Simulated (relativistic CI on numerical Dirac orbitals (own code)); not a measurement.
Rn³⁷⁺: sensitivity of the levels to the model

Base calculation: Dirac-Coulomb-Breit CI, KLI orbitals optimised for each configuration, a model potential for QED, unscaled Slater integrals.

Configuration list (outside the closed core [Ar] 3d10): 4s2 4p6 4d10 4f3, 4s2 4p6 4d9 4f4, 4s2 4p6 4d10 4f2 5s, 4s2 4p5 4d10 4f4, 4s2 4p6 4d10 4f2 5p, 4s2 4p6 4d10 4f 5s2, 4s2 4p6 4d10 4f 5s 5p, 4s 4p6 4d10 4f4, 4s2 4p6 4d10 4f2 5d, 4s2 4p4 4d10 4f5, 4s2 4p6 4d9 4f3 5s, 4s2 4p6 4d10 4f 5p2, 4s2 4p6 4d10 4f 5s 5d, 4s2 4p6 4d9 4f2 5s2, 4s2 4p6 4d10 4f2 5f, 4s2 4p6 4d9 4f3 5p, 4s2 4p6 4d10 4f 5p 5d, 4s2 4p6 4d10 4f2 5g, 4s2 4p6 4d10 4f2 6s, 4p6 4d10 4f5, 4s2 4p6 4d10 4f 5d2, 4s2 4p6 4d10 4f2 6p, 4s2 4p5 4d10 4f2 5s2, 4s2 4p5 4d10 4f3 5s, 4s2 4p6 4d10 4f2 6d, 4s2 4p6 4d10 4f2 6g, 4s2 4p6 4d10 4f2 7s, 4s 4p6 4d10 4f2 5s2, 4p6 4d10 4f4 5s. Levels of other configurations are missing.

The lowest level and the first level of each name with at least 55 % of one term (blank where a level has no safe partner in the second run):

| Level | Base (cm⁻¹) | Shift (cm⁻¹) |
| --- | --- | --- |
| 4s2 4p6 4d10 4f3 4I°_9/2 | 0 | 0 |
| 4s2 4p6 4d10 4f3 4I°_11/2 | 63778 | -295 |
| 4s2 4p6 4d10 4f3 4I°_13/2 | 102605 | -74 |
| 4s2 4p6 4d10 4f3 4F°_5/2 | 112441 | +2181 |
| 4s2 4p6 4d10 4f3 4G°_7/2 | 135288 | +2525 |
| 4s2 4p6 4d10 4f3 2K°_13/2 | 158742 | +156 |
| 4s2 4p6 4d10 4f3 2D°_5/2 | 210640 | +2088 |
| 4s2 4p6 4d10 4f3 2H°_9/2 | 219416 | +3246 |
| 4s2 4p6 4d10 4f3 4D°_7/2 | 226799 | +4294 |
| 4s2 4p6 4d10 4f3 2I°_13/2 | 232114 | +1122 |
| 4s2 4p6 4d10 4f3 2L°_17/2 | 238102 | +1585 |
| 4s2 4p6 4d10 4f3 2F°_7/2 | 292755 | +6589 |
| 4s2 4p6 4d9 4f4 6G_3/2 | 2148692 |  |

At this charge energies of transitions that change n are usually good to better than 1 %, and those within a shell (Δn = 0) to a few per cent. Terms inside the open d or f shell come out 10 to 20 % too wide with unscaled integrals.

(1) One thing was changed in a second run, which moved the levels as shown. Which?
A. one mean potential for all configurations
B. Breit term removed
C. QED terms removed
D. only the first configuration
E. valence Slater integrals scaled by 0.9

Answers

(1) D. Only the first configuration. With fewer configurations the levels that remain lose their mixing partners.

LS names give the leading component of a level, which can be under half, so a name can repeat, a term be missing and a line seem to break the LS rules.

Run times: of two timed runs behind this, the shorter needed 0.13 s of wall time and the longer 21 s, on one thread (processor not recorded).
